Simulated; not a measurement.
`C=CB(N)CF` + `OC(F)Cl` → `NB(Cl)CF` + `C=CC(O)F`  (formal exchange of groups at a B–C bond)

Isolated molecules relaxed with PBE0-D4/def2-TZVP; ΔE leaves out vibrations. CCSD(T)/CBS is the MP2 limit (def2-TZVPP, def2-QZVPP) plus CCSD(T) − MP2 in def2-TZVPP, frozen cores. Functionals use def2-TZVPP. B3LYP here is the variant with VWN-RPA as its local correlation; programs differ in this. One conformer a species, not always the lowest.

```
         level  ΔE (kJ/mol)  difference from CCSD(T)/CBS
        PBE-D4        -93.1                          9.6
       PBE0-D4        -99.3                          3.4
      B3LYP-D4        -97.3                          5.4
       ωB97X-V       -102.0                          0.7
        B2PLYP       -101.0                          1.7
          PBE0        -99.6                          3.1
 HF/def2-TZVPP       -108.7                         -6.0
MP2/def2-QZVPP       -105.3                         -2.6
 MP2/CBS(def2)       -105.1                         -2.4
CCSD/CBS(def2)       -104.7                         -2.0
   CCSD(T)/CBS       -102.7                            0
```

Largest T1 diagnostic among the species: 0.012.

From PBE to PBE0 (25 % exact exchange), in def2-TZVPP and without D4, ΔE moves by −6.2 kJ/mol.

CCSD(T)/CBS has its own doubt, a few kJ/mol and more with outer-core shells, so smaller differences from it don't rank the levels.

Wall-clock times of runs on species here (6 to 13 atoms): PBE-D4/def2-TZVPP single point (4 runs), 1.5 to 3.4 s each; B3LYP-D4/def2-TZVPP single point (4 runs), 2.1 to 6.5 s each; PBE0-D4/def2-TZVP relaxation (4 runs), 13 to 73 s each; CCSD(T)/def2-TZVPP single point (4 runs), 29 s to 5.8 min each. They ran on 2 to 4 threads of Arm Neoverse V1 or Arm Neoverse V2. The hosts were shared with other jobs. The program was a development build.
